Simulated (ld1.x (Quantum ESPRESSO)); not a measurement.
**Wu–Cohen PAW dataset for Tb, scalar-relativistic all-electron reference.**

The input file (ld1.x (Quantum ESPRESSO) 7.5):

```
&input
   title='Tb', zed=65., rel=1, dft='WC', iswitch=3,
   config='[Xe] 4f8 5d1 6s2 6p0',
   nld=4, rlderiv=3.65, eminld=-6.0, emaxld=5.0, deld=0.02
 /
 &inputp
   pseudotype=3, lpaw=.true., tm=.true., lloc=-2, rcloc=0.60,
   nlcc=.true., new_core_ps=.true., rcore=0.55,
   which_augfun='BESSEL', rmatch_augfun=0.60,
   file_pseudopw='Tb.UPF', file_wfcaegen='ae.wfc', file_wfcncgen='nc.wfc', file_beta='beta', file_chi='chi', file_wfcusgen='us.wfc'
 /
8
5S  1  0   2.00   0.00  1.70  1.80  0.0
6S  2  0   2.00   0.00  1.70  1.80  0.0
5P  2  1   6.00   0.00  2.00  2.45  0.0
6P  3  1   0.00   0.00  2.00  2.45  0.0
5D  3  2   1.00   0.00  3.10  3.35  0.0
5D  3  2   0.00   0.15  3.10  3.35  0.0
4F  4  3   8.00   0.00  0.55  0.65  0.0
4F  4  3   0.00  -0.20  0.55  0.65  0.0
 &test
   configts(1)='4f8 5s2 5p6 5d1 6s2 6p0'
 /
```

Command:

```bash
ld1.x < Tb.in > Tb.out
```

Output (shortened: banner, matrices, multipoles, cross overlaps and the repeated all-electron block are left out):

```
[... start of the log left out ...]
     s(6S/6S) =  1.000000  <r> =   3.9068  <r2> =   17.3400  r(max) =   3.3222
     s(6P/6P) =  1.000000  <r> =   5.5369  <r2> =   35.5605  r(max) =   4.4844

     ------------------------ End of All-electron run ------------------------

     --------------------- Generating PAW atomic setup --------------------

      Generating local potential from pseudized AE potential:
      Matching radius rcloc =   0.6000
      Enforcing V''(0)=0 (lloc=-2)

      Local pseudo, rcloc= 0.607 Estimated cut-off energy=    83.85 Ry

      Computing core charge for nlcc:

       r > 0.56 : true rho core
      Core charge pseudized with two Bessel functions
      Integrated core pseudo-charge :  22.27
      Wfc-us  5S rcutus= 1.778  Estimated cut-off energy=    16.65 Ry
      Wfc-us  6S rcutus= 1.778  Estimated cut-off energy=    30.85 Ry
      Wfc-us  5P rcutus= 2.461  Estimated cut-off energy=    14.14 Ry
      Wfc-us  6P rcutus= 2.461  Estimated cut-off energy=    26.17 Ry
      Wfc-us  5D rcutus= 3.322  Estimated cut-off energy=    10.44 Ry
      Wfc-us  5D rcutus= 3.322  Estimated cut-off energy=    13.40 Ry
      Wfc-us  4F rcutus= 0.654  Estimated cut-off energy=   359.22 Ry
      Wfc-us  4F rcutus= 0.654  Estimated cut-off energy=   360.45 Ry

     Required augmentation: BESSEL   radius:    0.600000
     Suggested rho cutoff for augmentation: 419.73 Ry

 %%%%%%%%%%%%%%%%%%%%%%%%%%%%%%%%%%%%%%%%%%%%%%%%%%%%%%%%%%%%%%%%%%%%%%%%%%%%%%
     Error in routine new_paw_hamiltonian (1):
     negative rho
 %%%%%%%%%%%%%%%%%%%%%%%%%%%%%%%%%%%%%%%%%%%%%%%%%%%%%%%%%%%%%%%%%%%%%%%%%%%%%%

     stopping ...
```

The run stopped because the spherical valence density built from the smooth waves and the augmentation charge turned negative at some radius.

The run took about 0.23 s on one core of a shared server CPU.
